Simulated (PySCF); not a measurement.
**Gas-phase XPS of `C=CN1BNBNB1`, computed**

Compound: C₂H₈B₃N₃.
Z-matrix (Å and degrees, PBE0-D3(BJ)/def2-SVP geometry), rows numbered from 1:
```
C 
C   1  1.3355
N   2  1.4097  1  128.11
B   3  1.4402  2  117.88  1  -170.52
N   4  1.4220  3  119.31  2   178.79
B   5  1.4246  4  122.79  3     0.59
N   6  1.4260  5  116.44  4     0.17
B   7  1.4222  6  123.47  5     0.00
H   1  1.0909  2  123.13  3     0.04
H   1  1.0908  2  119.01  3  -179.85
H   2  1.0946  1  119.13  3  -179.18
H   4  1.2087  3  119.79  2    -1.14
H   5  1.0113  4  118.20  3  -179.75
H   6  1.2082  5  121.82  4   179.90
H   7  1.0115  6  118.70  5   178.96
H   8  1.2050  3  121.44  2     1.99
```

Computed, not measured: PySCF, delta-SCF UKS SCAN, pcX-2 on the ionised atom, pcseg-1 elsewhere, spin-free X2C. Binding energies are ΔSCF values: E(core-ionised, relaxed orbitals) − E(ground state) at a fixed geometry, referred to the vacuum level.

**Question.** Give the core binding energies atom by atom.

**Answer.** 
```tsv
atom(s)	environment	level	binding energy (eV)	above the level's lowest (eV)	count
B4/B8	three-coordinate boron	B 1s	195.63	0.00	2
B6	three-coordinate boron	B 1s	195.71	+0.08	1
C1	terminal =CH2 carbon	C 1s	289.59	0.00	1
C2	vinylic carbon bearing nitrogen	C 1s	291.26	+1.67	1
N5/N7	boron-bound nitrogen	N 1s	404.76	0.00	2
N3	boron-bound nitrogen	N 1s	404.81	+0.05	1
```

The 2 B 1s values lie within 0.08 eV of each other; Gaussian lines of 0.5 eV full width would blend them into one maximum.

The listed C 1s values span 1.67 eV, from C1 (bonded to C (double bond) and 2 H) to C2 (bonded to N, C (double bond) and H). Summing the Pauling electronegativity differences to the bonded atoms, each weighted by its formal bond order, gives -0.70 for the lowest site and +0.14 for the highest.

The 2 N 1s values lie within 0.05 eV of each other; Gaussian lines of 0.5 eV full width would blend them into one maximum.

**Question.** Give the binding energy of N 1s of N3 in hartree and in kJ/mol.

**Answer.** 404.81 eV = 14.8765 Eh = 39058 kJ/mol.

Topologically equivalent atoms share the value of their first member; where this conformer doesn't relate them by symmetry, their own values could differ. The unrestricted hole states depart most from a pure doublet (⟨S²⟩ = 0.75; over 0.85 named) for C 1s of C2 (0.85), B 1s of B4/B8 (0.90) and B 1s of B6 (0.93), which makes these values less certain. One conformer (not necessarily the lowest) at the PBE0-D3(BJ)/def2-SVP geometry, without solvent, vibrations or thermal averaging.

The PySCF run behind this (16 atoms in its input) took 57 s (wall time) on one thread of Arm Neoverse V2, with a peak memory of 0.73 GiB. The host was shared with other jobs, which can slow a run.
